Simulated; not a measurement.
Values are calculated unless marked as measured or tabulated.
Minus the highest occupied eigenvalue as an estimate of the ionisation energy, Am60+ to Am79+. The LB94 potential has the -1/r tail that LDA and GGA lack but no energy functional. Level of theory: non-relativistic Kohn-Sham, LB94 model potential, spin-polarised, spherical densities, point nucleus; open shells are filled with parallel spins first (spin-orbit coupling, left out, can overturn this in heavy ions); relativity is left out, which matters for an element this heavy (a radial shooting solver on a logarithmic mesh with Libxc functionals).

species      configuration     HOMO  -e(HOMO) (eV)  <r> (bohr)  IE, NIST (eV)    kind
Am60+    [Ar] 3d10 4s2 4p5  4p down         3947.3       0.305           4033  theory
Am61+    [Ar] 3d10 4s2 4p4  4p down         4023.4       0.304           4115  theory
Am62+    [Ar] 3d10 4s2 4p3    4p up         4107.2       0.303           4191  theory
Am63+    [Ar] 3d10 4s2 4p2    4p up         4184.1       0.302           4642  theory
Am64+    [Ar] 3d10 4s2 4p1    4p up         4261.4       0.300           4733  theory
Am65+        [Ar] 3d10 4s2       4s         4458.4       0.305           4960  theory
Am66+        [Ar] 3d10 4s1    4s up         4537.3       0.304           5050  theory
Am67+            [Ar] 3d10       3d         8041.9       0.131           8040  theory
Am68+             [Ar] 3d9  3d down         8215.3       0.131           8210  theory
Am69+             [Ar] 3d8  3d down         8389.8       0.130           8390  theory
Am70+             [Ar] 3d7  3d down         8565.1       0.129           8590  theory
Am71+             [Ar] 3d6  3d down         8741.1       0.128           8770  theory
Am72+             [Ar] 3d5    3d up         8956.1       0.128           8950  theory
Am73+             [Ar] 3d4    3d up         9137.2       0.127           9380  theory
Am74+             [Ar] 3d3    3d up         9319.2       0.126           9560  theory
Am75+             [Ar] 3d2    3d up         9502.1       0.126           9770  theory
Am76+             [Ar] 3d1    3d up         9685.6       0.125           9960  theory
Am77+                 [Ar]       3p        10187.0       0.146          10490  theory
Am78+         [Ne] 3s2 3p5  3p down        10345.0       0.145          10650  theory
Am79+         [Ne] 3s2 3p4  3p down        10503.0       0.144          10830  theory

Reference values: NIST Atomic Spectra Database (exp. = measured, semi-emp. = semi-empirical, theory = theoretical value adopted there). Relativity is left out here, which matters for elements this heavy. Open shells are spherical and high-spin; term and fine-structure splittings are not resolved. For the highly charged ions the gap to NIST does not measure LB94 alone. Relativity, which these runs lack, binds the s electron of Am66+ more strongly by about 300 eV (Dirac minus Schroedinger energy of a one-electron ion with the same level; inner penetration adds to it), while NIST minus -e(HOMO) is 512.72 eV. Steps in the NIST column where removal passes from j = l + 1/2 to j = l - 1/2 have no counterpart in these runs.

Run times: 20 timed runs behind this needed 0.09 to 0.13 s of wall time each (median 0.11 s), on one thread (processor not recorded).
